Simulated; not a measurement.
C₂H₄BrFSi, SMILES `C=C[SiH](F)Br`. Charge 0, multiplicity 1.

Z-matrix (Å, degrees):
```
Si
C 1 1.837
Br 1 2.210 2 110.5
F 1 1.593 2 110.8 3 -118.1
H 1 1.477 2 111.3 3 121.2
C 2 1.331 1 120.4 3 -121.4
H 2 1.088 1 120.2 3 57.5
H 6 1.086 2 122.2 1 179.2
H 6 1.087 2 121.8 1 -0.7
```

(1) List the harmonic frequencies (cm⁻¹, unscaled) at PBE0-D4/def2-TZVP. (Best estimate.)

(2) Is this a minimum?

(3) Give the ideal-gas thermochemistry at 298.15 K and 1 bar (rigid rotor, harmonic oscillator; point group C1, symmetry number 1).

(4) Rotational constants (cm⁻¹)?

## Answers

(1) Computed: 69, 157, 200, 215, 324, 452, 549, 731, 799, 819, 910, 1016, 1020, 1041, 1289, 1444, 1669, 2262, 3134, 3162, 3219.

(2) Yes, all 21 modes are real.

(3) Zero-point energy 146.4 kJ/mol; H(298) − E = 166.3 kJ/mol; entropy 351.5 J/(mol·K), of which translation 171.8, rotation 118.5, vibration 61.2; G(298) − E = 61.5 kJ/mol. Modes under 100 cm⁻¹ are hindered rotations or soft bends, so the harmonic entropy is rough.

(4) 0.1323, 0.04726, 0.03717.

Wall times of runs on this molecule (9 atoms): PBE0-D4/def2-TZVP relaxation, 21 s; PBE0-D4/def2-TZVP vibrational analysis, 88 s. They ran on one NVIDIA H100 GPU, with 2 threads of AMD EPYC 7R13. The hosts and some GPUs were shared with other jobs. The program was a development build.
